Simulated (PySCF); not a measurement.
Constitutional and geometric isomers with formula CH6Si3. Gas-phase values, no solvent. One relaxed conformer stands for each flexible species; it need not be the lowest. Strings in code marks are SMILES.

The LUMO from two functionals at the same geometries (PBE0-D3(BJ)/def2-TZVP), both in PySCF: PBE-D3(BJ)/def2-TZVP and ωB97X-D3(BJ)/def2-TZVP. 

| species | PBE-D3(BJ)/def2-TZVP (eV) | ωB97X-D3(BJ)/def2-TZVP (eV) |
|---|---|---|
| `C=[Si]1[SiH2][SiH2]1` | -3.14 | -0.43 |
| `[SiH2]=C1[SiH2][SiH2]1` | -2.88 | -0.14 |
| `[SiH2]=C[SiH]=[SiH2]` (Si–C–Si–Si torsion 48°) | -3.02 | -0.47 |

Over these rows, drawn at random from the members with no instability flagged (it was tested for open shells, ions and some series alone), PBE minus ωB97X-D3(BJ): mean -2.67 eV, from -2.74 eV to -2.55 eV.
